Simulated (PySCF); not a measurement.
## In(PH3)Me3: computed shieldings and shifts

In(PH3)Me3, C3H12InP, point group C1.

Bonds: In1-P2, In1-C6, In1-C10, In1-C14. P2 carries H3, H4, H5; C6 carries H7, H8, H9; C10 carries H11, H12, H13; C14 carries H15, H16, H17.

GIAO calculations in PySCF 2.14.0 with density-fitted response routines on the PBE0-D3(BJ)/def2-SVP structure: isolated species, scalar relativity only through the core potential, equivalent atoms averaged; basis pcSseg-1 (def2-TZVP on In).

Q: Give the isotropic shieldings (ppm) with KT2, PBE0.

A: 
```json
{"atoms": "P2", "environment": "phosphorus bonded to In, 3 H", "KT2": "559.8", "PBE0": "546.9"}
{"atoms": "C6/C10/C14", "environment": "carbon bonded to In, 3 H", "KT2": "191.2", "PBE0": "194.5"}
{"atoms": "H3/H4/H5", "environment": "hydrogen on a phosphorus bonded to In", "KT2": "28.46", "PBE0": "28.52"}
{"atoms": "H7/H8/H9/H11/H12/H13/H15/H16/H17", "environment": "hydrogen on a carbon bonded to In", "KT2": "31.36", "PBE0": "31.54"}
{"atoms": "HOMO–LUMO gap (eV)", "environment": "–", "KT2": "4.73", "PBE0": "6.72"}
```

Q: And the chemical shifts, against references computed in the same way?

A: 
```csv
atoms,"nucleus, reference",KT2,PBE0
P2,"31P, H3PO4",-234.4,-236.8
C6/C10/C14,"13C, TMS",-8.0,-10.1
H3/H4/H5,"1H, TMS",2.72,2.75
H7/H8/H9/H11/H12/H13/H15/H16/H17,"1H, TMS",-0.18,-0.28
```

Q: Which part of the shielding of P2 depends on the functional?

A: Diamagnetic: KT2 972, PBE0 970 ppm; paramagnetic: KT2 -412, PBE0 -423 ppm. The diamagnetic part, set mainly by inner electrons, hardly moves; the paramagnetic part goes with low-lying magnetically allowed excitations and carries the spread.

In is described by an effective core potential, so it has no shielding of its own here; spin–orbit effects on the atoms bonded to it, which can be large, are absent, and the values of these neighbours are rough. Experimental scales use liquid or dissolved standards, which lie at an offset from isolated H3PO4.

Wall times with 17 atoms in the input: PBE0/pcSseg-1 In:def2-TZVP NMR shielding, 34 s; KT2/pcSseg-1 In:def2-TZVP NMR shielding, 38 s. They ran on one thread of Arm Neoverse V1. The times give a sense of scale, and aren't a controlled comparison. The hosts were shared, so the times are rough.
